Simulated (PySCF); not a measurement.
C₆H₁₆NSi, charge +1, singlet, geometry from GFN2-xTB (a state made from the parent by changing its charge); PySCF with REVPBE/STO-3G.

Here is a job for PySCF.
```python
from pyscf import gto, scf, dft

mol = gto.M(
    atom='''
C     1.85016036    0.15275445   -1.53830907
C     1.18570532   -0.66137426   -0.43372708
C     2.17912250   -1.01257269    0.66435086
N     0.00239877    0.07577336    0.07168549
Si    0.07996878    1.20466011    1.30283793
C    -1.25109522   -0.29151950   -0.62876994
C    -1.90047098   -1.46938359    0.08974404
C    -2.22240120    0.87240290   -0.75807994
H     1.14475133    0.39315141   -2.32937202
H     2.66688671   -0.41529485   -1.97393857
H     2.25047107    1.08112412   -1.13669582
H     0.80402941   -1.59490161   -0.85620360
H     1.67101491   -1.43339755    1.52932948
H     2.87244641   -1.76064114    0.28815019
H     2.76665916   -0.14945785    0.96814951
H    -1.10762842    1.94874958    1.66226122
H     1.33828527    1.41594549    1.98548576
H    -0.95651973   -0.60103741   -1.63566481
H    -1.21569363   -2.30920528    0.17205928
H    -2.21202995   -1.17696478    1.09009438
H    -2.77587919   -1.79950592   -0.46169301
H    -2.72451172    1.08418402    0.18309408
H    -2.98948585    0.61312260   -1.48352182
H    -1.71527500    1.76663014   -1.11431718
''',
    basis='sto-3g',
    charge=1,
    verbose=4,
)

mf = dft.RKS(mol)
mf.xc = 'revpbe'
mf.grids.atom_grid = (99, 590)
mf.grids.prune = None
mf.kernel()
```

Task: Predict the main parts of the log of this PySCF run.

Result: 
```
PySCF version 2.14.0

[INPUT] verbose = 4
[INPUT] num. atoms = 24
[INPUT] num. electrons = 72
[INPUT] charge = 1
[INPUT] spin (= nelec alpha-beta = 2S) = 0
[INPUT] symmetry False subgroup None
[INPUT] Mole.unit = angstrom
[INPUT] Symbol           X                Y                Z      unit          X                Y                Z       unit  Magmom
[...]
nuclear repulsion = 493.775538920993
number of shells = 42
number of NR pGTOs = 180
number of NR cGTOs = 60
basis = sto-3g
ecp = {}

******** <class 'pyscf.dft.rks.RKS'> ********
method = RKS
initial guess = minao
damping factor = 0
level_shift factor = 0
DIIS = <class 'pyscf.scf.diis.CDIIS'>
diis_start_cycle = 1
diis_space = 8
diis_damp = 0
SCF conv_tol = 1e-09
SCF conv_tol_grad = None
SCF max_cycles = 50
direct_scf = True
direct_scf_tol = 1e-13
XC library pyscf.dft.libxc version 7.1.2
    S. Lehtola, C. Steigemann, M. J. T. Oliveira, and M. A. L. Marques,  SoftwareX 7, 1–5 (2018)
XC functionals = revpbe
    Y. Zhang and W. Yang,  Phys. Rev. Lett. 80, 890 (1998)
    J. P. Perdew, K. Burke, and M. Ernzerhof,  Phys. Rev. Lett. 77, 3865 (1996)
    J. P. Perdew, K. Burke, and M. Ernzerhof,  Phys. Rev. Lett. 78, 1396 (1997)
radial grids:
    Treutler-Ahlrichs [JCP 102, 346 (1995); DOI:10.1063/1.469408] (M4) radial grids

becke partition: Becke, JCP 88, 2547 (1988); DOI:10.1063/1.454033
pruning grids: None
grids dens level: 3
symmetrized grids: False
atomic radii adjust function: <function treutler_atomic_radii_adjust>
User specified grid scheme (99, 590)
small_rho_cutoff = 0
Set gradient conv threshold to 3.16228e-05
Initial guess from minao.
tot grids = 1401840
init E= -575.715454402765
[...]
cycle= 1 E= -575.217930579226  delta_E= 0.498  |g|= 0.476  |ddm|= 5.82
[...]
cycle= 2 E= -574.612446907068  delta_E= 0.605  |g|= 1.34  |ddm|= 2.68
[...]
cycle= 3 E= -575.295683442068  delta_E= -0.683  |g|= 0.224  |ddm|= 2.13
[...]
cycle= 4 E= -575.311322121287  delta_E= -0.0156  |g|= 0.0181  |ddm|= 0.31
[...]
cycle= 5 E= -575.311410969015  delta_E= -8.88e-05  |g|= 0.00623  |ddm|= 0.0312
[...]
cycle= 6 E= -575.311422412864  delta_E= -1.14e-05  |g|= 0.00229  |ddm|= 0.0124
[...]
cycle= 7 E= -575.311424690677  delta_E= -2.28e-06  |g|= 0.000423  |ddm|= 0.00415
[...]
cycle= 8 E= -575.311424738546  delta_E= -4.79e-08  |g|= 0.000161  |ddm|= 0.000537
[...]
cycle= 9 E= -575.311424746456  delta_E= -7.91e-09  |g|= 5.38e-05  |ddm|= 0.000176
[...]
cycle= 10 E= -575.311424747525  delta_E= -1.07e-09  |g|= 5.85e-06  |ddm|= 8.11e-05
[...]
cycle= 11 E= -575.311424747533  delta_E= -8.19e-12  |g|= 1.72e-06  |ddm|= 1.11e-05
[...]
Extra cycle  E= -575.311424747532  delta_E= 1.36e-12  |g|= 2.59e-06  |ddm|= 6.07e-06
converged SCF energy = -575.311424747532
```
